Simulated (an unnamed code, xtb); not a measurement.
Species: Al₂H₄ (charge -1, doublet). It need not be the lowest isomer of its formula. SMILES: [AlH2][AlH2-]

Atoms: Al1, Al2, H3, H4, H5, H6. Bonds: Al1-Al2, Al1-H3, Al1-H4, Al2-H5, Al2-H6.

Optimised bond lengths (Å) and angles (degrees) at several levels: GFN2-xTB with xtb; PBE/def2-TZVP with the unnamed code; MP2/def2-TZVP with the unnamed code. The PBE and MP2 optimisations started from a planar D2h structure and kept that symmetry, with all four hydrogens equivalent. GFN2-xTB, from a different start, ended in a distorted, non-planar minimum in which the two hydrogens on each Al differ: there Al1-H4 is shorter than Al1-H3, and Al2-Al1-H4 is much smaller than Al2-Al1-H3.

| coordinate | GFN2-xTB | PBE/def2-TZVP | MP2/def2-TZVP |
|---|---|---|---|
| Al1-Al2 | 2.537 | 2.501 | 2.492 |
| Al1-H3 | 1.690 | 1.636 | 1.617 |
| Al2-Al1-H3 | 151.1 | 124.9 | 124.8 |
| H3-Al1-H4 | 94.7 | 110.3 | 110.5 |
